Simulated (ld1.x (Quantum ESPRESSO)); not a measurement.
**PBE TM dataset for tungsten, scalar-relativistic all-electron reference.**

Input for ld1.x (Quantum ESPRESSO) 7.5:

```
&input
   title='W', zed=74., rel=1, dft='PBE', iswitch=3,
   config='[Xe] 4f14 5d4 6s2 6p0',
   nld=3, rlderiv=2.20, eminld=-8.0, emaxld=5.0, deld=0.04
 /
 &inputp
   pseudotype=2, tm=.true., lloc=1,
   nlcc=.true.,
   file_pseudopw='W.UPF', file_wfcaegen='ae.wfc', file_wfcncgen='nc.wfc', file_beta='beta', file_chi='chi'
 /
3
5S  1  0   2.00   0.00  1.80  1.80  0.0
5D  3  2   4.00   0.00  1.60  1.60  0.0
5P  2  1   6.00   0.00  2.00  2.00  0.0
 &test
   configts(1)='5s2 5p6 5d4 6s2 6p0'
 /
```

Command:

```bash
ld1.x < W.in > W.out
```

Resulting log (shortened: banner, matrices, multipoles, cross overlaps and the repeated all-electron block are left out):

```
Program LD1 v.7.5
     --------------------------- All-electron run ----------------------------

     W
     scalar relativistic calculation

     atomic number is 74.00
     dft =PBE   lsd =0 sic =0 latt =0  beta=0.20 tr2=1.0E-14
     Exchange-correlation= PBE
                           (   1   4   3   4   0   0   0)
     mesh =1273 r(mesh) =  99.08072 a.u. xmin = -7.00 dx = 0.01250
     1 Ry =  13.60569312 eV, c = 137.03599908

     n l     nl                  e(Ry)          e(Ha)          e(eV)
     1 0     1S 1( 2.00)     -5108.0325     -2554.0163    -69498.3227
     2 0     2S 1( 2.00)      -881.6250      -440.8125    -11995.1197
     2 1     2P 1( 6.00)      -770.9375      -385.4687    -10489.1389
     3 0     3S 1( 2.00)      -203.0444      -101.5222     -2762.5605
     3 1     3P 1( 6.00)      -170.2715       -85.1358     -2316.6624
     4 0     4S 1( 2.00)       -41.8880       -20.9440      -569.9155
     4 1     4P 1( 6.00)       -31.1402       -15.5701      -423.6836
     3 2     3D 1(10.00)      -132.6048       -66.3024     -1804.1802
     5 0     5S 1( 2.00)        -5.8117        -2.9059       -79.0726
     5 1     5P 1( 6.00)        -3.1753        -1.5876       -43.2016
     4 2     4D 1(10.00)       -17.5243        -8.7621      -238.4301
     4 3     4F 1(14.00)        -2.4407        -1.2203       -33.2069
     5 2     5D 1( 4.00)        -0.3293        -0.1646        -4.4800
     6 0     6S 1( 2.00)        -0.4199        -0.2099        -5.7127
     6 1     6P 1( 0.00)        -0.1001        -0.0500        -1.3613

     final scf error:  6.9E-15 reached in  30 iterations

     Etot =  -32285.036163 Ry,  -16142.518081 Ha, -439260.294494 eV

     Ekin =   35580.599384 Ry,   17790.299692 Ha,  484098.716355 eV
     Encl =  -79832.739882 Ry,  -39916.369941 Ha,-1086179.759999 eV
     Eh   =   12612.479938 Ry,    6306.239969 Ha,  171601.531560 eV
     Exc  =    -645.375604 Ry,    -322.687802 Ha,   -8780.782411 eV

     normalization and overlap integrals

     s(1S/1S) =  1.000000  <r> =   0.0183  <r2> =    0.0005  r(max) =   0.0115
     s(2S/2S) =  1.000000  <r> =   0.0776  <r2> =    0.0071  r(max) =   0.0653
     s(2P/2P) =  1.000000  <r> =   0.0694  <r2> =    0.0059  r(max) =   0.0541
     s(3S/3S) =  1.000000  <r> =   0.2010  <r2> =    0.0462  r(max) =   0.1842
     s(3P/3P) =  1.000000  <r> =   0.2013  <r2> =    0.0470  r(max) =   0.1842
     s(4S/4S) =  1.000000  <r> =   0.4495  <r2> =    0.2281  r(max) =   0.4204
     s(4P/4P) =  1.000000  <r> =   0.4780  <r2> =    0.2599  r(max) =   0.4419
     s(3D/3D) =  1.000000  <r> =   0.1824  <r2> =    0.0390  r(max) =   0.1490
     s(5S/5S) =  1.000000  <r> =   1.0670  <r2> =    1.2795  r(max) =   0.9593
     s(5P/5P) =  1.000000  <r> =   1.2493  <r2> =    1.7716  r(max) =   1.0870
     s(4D/4D) =  1.000000  <r> =   0.5113  <r2> =    0.3030  r(max) =   0.4531
     s(4F/4F) =  1.000000  <r> =   0.6078  <r2> =    0.4644  r(max) =   0.4310
     s(5D/5D) =  1.000000  <r> =   2.0741  <r2> =    5.2814  r(max) =   1.4858
     s(6S/6S) =  1.000000  <r> =   3.1762  <r2> =   11.5366  r(max) =   2.6736
     s(6P/6P) =  1.000000  <r> =   4.8422  <r2> =   27.6044  r(max) =   3.7469

     ------------------------ End of All-electron run ------------------------

     --------------------- Generating NC pseudopotential ---------------------

      Generating local pot.: lloc=1, matching radius rcloc =   2.0000

      Computing core charge for nlcc:

       r > 0.86 : true rho core
       r < 0.86 : rho core = a sin(br)/r    a=  35.18  b=   3.09

      Integrated core pseudo-charge :  15.39

      Wfc   5S  rcut= 1.815  Using Troullier-Martins method

      Wfc   5D  rcut= 1.601  Using Troullier-Martins method

     ------------------- End of pseudopotential generation -------------------

     Computing logarithmic derivative in   2.20275

       Warning: n=1, l=0 expected 0 nodes, found 1
       Setting wfc to zero for this iteration
       (This warning will only be printed once per wavefunction)

     Computing logarithmic derivative in   2.20275
     Computing the partial wave expansion
     R is outside the sphere for l=    0 j= 0.00
       no projector for channel:   1
     R is outside the sphere for l=    2 j= 0.00

     ---------------------- Testing the pseudopotential ----------------------

     W
     scalar relativistic calculation

     atomic number is 74.00   valence charge is 14.00
     dft =PBE   lsd =0 sic =0 latt =0  beta=0.20 tr2=1.0E-14
     mesh =1273 r(mesh) =  99.08072 xmin = -7.00 dx = 0.01250

     n l     nl             e AE (Ry)        e PS (Ry)    De AE-PS (Ry)
     1 0     5S   1( 2.00)       -5.81173       -5.81173       -0.00000
     2 1     5P   1( 6.00)       -3.17526       -3.17526        0.00000
     3 2     5D   1( 4.00)       -0.32927       -0.32927       -0.00001
     2 0     6S   1( 2.00)       -0.41988       -0.43707        0.01720  !
     3 1     6P   1( 0.00)       -0.10005       -0.11069        0.01064  !

     eps = 9.6E-15  iter = 20

     Etot =  -32285.036163 Ry,  -16142.518081 Ha, -439260.294494 eV
     Etotps =  -170.826482 Ry,     -85.413241 Ha,   -2324.212698 eV

     Ekin =      40.004401 Ry,      20.002200 Ha,     544.287602 eV
     Encl =    -267.563698 Ry,    -133.781849 Ha,   -3640.389570 eV
     Ehrt =     108.454578 Ry,      54.227289 Ha,    1475.599702 eV
     Ecxc =     -52.959707 Ry,     -26.479854 Ha,    -720.553525 eV
     (Ecc =     -32.240246 Ry,     -16.120123 Ha,    -438.650887 eV)
     Epseu=       1.237945 Ry,       0.618972 Ha,      16.843093 eV

     ---------------------- End of pseudopotential test ----------------------
```

ld1.x takes every shell without a wave as core, so the model core holds the 6s electrons as well and exchange and correlation see them twice. This cancels in the reference configuration, but the file is broken for other ones, and its errors say nothing about a proper core correction.

Generation and configuration tests took about 1.6 s on one core of a shared server CPU.

Transferability test of the new file with ld1.x, input:

```
&input
   title='W', zed=74., rel=1, dft='PBE', iswitch=2,
   config='[Xe] 4f14 5d4 6s2 6p0'
 /
 &test
   file_pseudo='W.UPF', nconf=8,
   configts(1)='5s2 5p6 5d4 6s2 6p0',
   configts(2)='5s2 5p6 5d4 6s1 6p0',
   configts(3)='5s2 5p6 5d4 6s0 6p0',
   configts(4)='5s2 5p6 5d3 6s0 6p0',
   configts(5)='5s2 5p6 5d4 6s0 6p2',
   configts(6)='5s2 5p6 5d4 6s0 6p1',
   configts(7)='5s2 5p6 5d2 6s0 6p0',
   configts(8)='5s2 5p6 5d3 6s2 6p0'
 /
```

```bash
ld1.x < W.test.in > W.test.out
```

Pseudopotential blocks of its output, shortened (energy terms left out; the distinct warnings before each block abridged to one line each):

```
     Warning: n=1, l=0 expected 0 nodes, found 1
     ---------------------- Testing the pseudopotential ----------------------

     n l     nl             e AE (Ry)        e PS (Ry)    De AE-PS (Ry)
     1 0     5S   1( 2.00)       -5.81173       -5.81173       -0.00000
     2 1     5P   1( 6.00)       -3.17526       -3.17526        0.00000
     3 2     5D   1( 4.00)       -0.32927       -0.32927       -0.00001
     2 0     6S   1( 2.00)       -0.41988       -0.43707        0.01720  !
     3 1     6P   1( 0.00)       -0.10005       -0.11069        0.01064  !

     eps = 7.5E-15  iter = 21

     Etot =  -32285.036163 Ry,  -16142.518081 Ha, -439260.294495 eV
     Etotps =  -170.826482 Ry,     -85.413241 Ha,   -2324.212691 eV

     ---------------------- End of pseudopotential test ----------------------

          ---------------------- Testing the pseudopotential ----------------------

     n l     nl             e AE (Ry)        e PS (Ry)    De AE-PS (Ry)
     1 0     5S   1( 2.00)       -6.36222       -6.38479        0.02257  !
     2 1     5P   1( 6.00)       -3.72754       -3.74666        0.01912  !
     3 2     5D   1( 4.00)       -0.86192       -0.87949        0.01757  !
     2 0     6S   1( 1.00)       -0.89530       -0.93699        0.04170  !
     3 1     6P   1( 0.00)       -0.50053       -0.54052        0.04000  !

     eps = 2.5E-15  iter = 15

     Etot =  -32284.383265 Ry,  -16142.191633 Ha, -439251.411371 eV
     Etotps =  -170.144434 Ry,     -85.072217 Ha,   -2314.932957 eV
     dEtot_ae =       0.652898 Ry
     dEtot_ps =       0.682048 Ry,   Delta E=      -0.029150 Ry

     ---------------------- End of pseudopotential test ----------------------

          ---------------------- Testing the pseudopotential ----------------------

     n l     nl             e AE (Ry)        e PS (Ry)    De AE-PS (Ry)
     1 0     5S   1( 2.00)       -6.99354       -7.04030        0.04676  !
     2 1     5P   1( 6.00)       -4.35840       -4.39733        0.03893  !
     3 2     5D   1( 4.00)       -1.46122       -1.49776        0.03653  !
     2 0     6S   1( 0.00)       -1.41739       -1.48792        0.07053  !
     3 1     6P   1( 0.00)       -0.95514       -1.03166        0.07652  !

     eps = 5.3E-15  iter = 17

     Etot =  -32283.230847 Ry,  -16141.615423 Ha, -439235.731921 eV
     Etotps =  -168.935591 Ry,     -84.467795 Ha,   -2298.485808 eV
     dEtot_ae =       1.805316 Ry
     dEtot_ps =       1.890891 Ry,   Delta E=      -0.085575 Ry

     ---------------------- End of pseudopotential test ----------------------

          ---------------------- Testing the pseudopotential ----------------------

     n l     nl             e AE (Ry)        e PS (Ry)    De AE-PS (Ry)
     1 0     5S   1( 2.00)       -7.93503       -7.98535        0.05032  !
     2 1     5P   1( 6.00)       -5.27905       -5.32276        0.04370  !
     3 2     5D   1( 3.00)       -2.28639       -2.32880        0.04241  !
     2 0     6S   1( 0.00)       -2.08186       -2.16952        0.08766  !
     3 1     6P   1( 0.00)       -1.53018       -1.63913        0.10895  !

     eps = 3.7E-15  iter = 14

     Etot =  -32281.365306 Ry,  -16140.682653 Ha, -439210.349951 eV
     Etotps =  -167.030134 Ry,     -83.515067 Ha,   -2272.560742 eV
     dEtot_ae =       3.670856 Ry
     dEtot_ps =       3.796348 Ry,   Delta E=      -0.125492 Ry

     ---------------------- End of pseudopotential test ----------------------

          ---------------------- Testing the pseudopotential ----------------------

     n l     nl             e AE (Ry)        e PS (Ry)    De AE-PS (Ry)
     1 0     5S   1( 2.00)       -6.03685       -6.02112       -0.01573  !
     2 1     5P   1( 6.00)       -3.40047       -3.38185       -0.01862  !
     3 2     5D   1( 4.00)       -0.52503       -0.50977       -0.01526  !
     2 0     6S   1( 0.00)       -0.56044       -0.57091        0.01048  !
     3 1     6P   1( 2.00)       -0.20156       -0.20425        0.00269

     eps = 9.6E-15  iter = 19

     Etot =  -32284.355605 Ry,  -16142.177802 Ha, -439251.035033 eV
     Etotps =  -170.131220 Ry,     -85.065610 Ha,   -2314.753170 eV
     dEtot_ae =       0.680558 Ry
     dEtot_ps =       0.695262 Ry,   Delta E=      -0.014704 Ry

     ---------------------- End of pseudopotential test ----------------------

          ---------------------- Testing the pseudopotential ----------------------

     n l     nl             e AE (Ry)        e PS (Ry)    De AE-PS (Ry)
     1 0     5S   1( 2.00)       -6.47204       -6.48335        0.01131  !
     2 1     5P   1( 6.00)       -3.83659       -3.84329        0.00670  !
     3 2     5D   1( 4.00)       -0.95514       -0.96254        0.00740  !
     2 0     6S   1( 0.00)       -0.96177       -0.99750        0.03572  !
     3 1     6P   1( 1.00)       -0.55469       -0.58790        0.03321  !

     eps = 8.1E-15  iter = 21

     Etot =  -32283.982473 Ry,  -16141.991236 Ha, -439245.958312 eV
     Etotps =  -169.741269 Ry,     -84.870634 Ha,   -2309.447614 eV
     dEtot_ae =       1.053690 Ry
     dEtot_ps =       1.085213 Ry,   Delta E=      -0.031523 Ry

     ---------------------- End of pseudopotential test ----------------------

          ---------------------- Testing the pseudopotential ----------------------

     n l     nl             e AE (Ry)        e PS (Ry)    De AE-PS (Ry)
     1 0     5S   1( 2.00)       -8.97695       -9.03117        0.05421  !
     2 1     5P   1( 6.00)       -6.29280       -6.34182        0.04902  !
     3 2     5D   1( 2.00)       -3.19760       -3.24469        0.04709  !
     2 0     6S   1( 0.00)       -2.80919       -2.91222        0.10303  !
     3 1     6P   1( 0.00)       -2.17107       -2.31636        0.14529  !

     eps = 6.1E-15  iter = 12

     Etot =  -32278.630320 Ry,  -16139.315160 Ha, -439173.138561 eV
     Etotps =  -164.249773 Ry,     -82.124886 Ha,   -2234.732002 eV
     dEtot_ae =       6.405843 Ry
     dEtot_ps =       6.576709 Ry,   Delta E=      -0.170866 Ry

     ---------------------- End of pseudopotential test ----------------------

          ---------------------- Testing the pseudopotential ----------------------

     n l     nl             e AE (Ry)        e PS (Ry)    De AE-PS (Ry)
     1 0     5S   1( 2.00)       -6.56084       -6.56592        0.00508  !
     2 1     5P   1( 6.00)       -3.91163       -3.91893        0.00730  !
     3 2     5D   1( 3.00)       -0.99174       -1.00040        0.00866  !
     2 0     6S   1( 2.00)       -0.96542       -0.99864        0.03322  !
     3 1     6P   1( 0.00)       -0.54328       -0.57879        0.03551  !

     eps = 9.2E-15  iter = 20

     Etot =  -32284.387175 Ry,  -16142.193588 Ha, -439251.464568 eV
     Etotps =  -170.173021 Ry,     -85.086510 Ha,   -2315.321895 eV
     dEtot_ae =       0.648988 Ry
     dEtot_ps =       0.653461 Ry,   Delta E=      -0.004474 Ry

     ---------------------- End of pseudopotential test ----------------------
```
